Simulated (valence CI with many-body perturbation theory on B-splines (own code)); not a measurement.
# Questions on Rf³³⁺

Computed by relativistic CI+MBPT: three valence electrons over a frozen Dirac-Fock core [Xe] 4f14, a basis of 7 s, 7 p, 8 d, 6 f, 4 g, 1 h functions for each j, with the one-electron correlation potential Σ1, the two-electron term Σ2, the three-electron term Σ3, Breit, model QED; selected CI, second order for the rest, scaled by the run's own slope (own B-spline code, finite nucleus).

The last digits are not significant, and no measured levels were compared; by estimate large intervals hold to a few tenths of a per cent, small ones and those within an open d or f shell to about a per cent. Only levels of the ground parity were solved; by the run's estimate the other parity begins above the list, which can be wrong where configurations are misplaced.

Levels are named by their leading jj configuration (3d3/2^4 stands for four electrons in 3d with j = 3/2), which in mixed levels can hold well under half, so a name can repeat and another be missing.

Rates and lifetimes use the calculated energies. Strong lines usually hold to 10 to 20 %, long lifetimes can be off by a factor of two.

(1) What is the ground level?

(2) What is the ionisation energy?

(3) How well does LS coupling describe the low levels?

Answers

(1) (5d3/2^3) J=3/2, composition 42 % 5d³ ⁴F + 40 % 5d³ ²D + 12 % 5d³ ²P, g = 0.741.

(2) 1074.8 eV; NIST lists 1073 ± 5 eV (theoretical).

(3) Among the lowest 19 levels the leading LS term, summed over configurations, holds 57 % on average. For single configurations the figures are 57 % in LS and 99 % in jj coupling. Terms mix most in the J = 3/2 level at 24.235 eV, where the leading one holds 38 %.

Time and hardware: the run behind this took 53 s (wall time) on one thread of Arm Neoverse V2. The host was shared, so the time is rough.
